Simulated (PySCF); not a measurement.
Isomers of C2H8Si2. Gas-phase values, no solvent. One relaxed conformer stands for each flexible species; it need not be the lowest. Strings in code marks are SMILES.

Quantity: electronic energy of isomers of C2H8Si2 relative to `C1C[SiH2][SiH2]1`, in eV.

A: `CC1[SiH2][SiH2]1`
B: `[SiH3]/C=C\[SiH3]`
C: `[SiH3][C@@H]1C[SiH2]1`
D: `C=[Si](C)[SiH3]`
E: `C/[SiH]=C\[SiH3]`

Problem. Rank these by electronic energy of isomers of C2H8Si2 relative to `C1C[SiH2][SiH2]1` (lowest first), as B3LYP-D3(BJ)/def2-TZVP (PySCF) gives it.

Solution. E (0.285 eV), B (0.327 eV), D (0.43 eV), C (0.53 eV), A (0.66 eV)
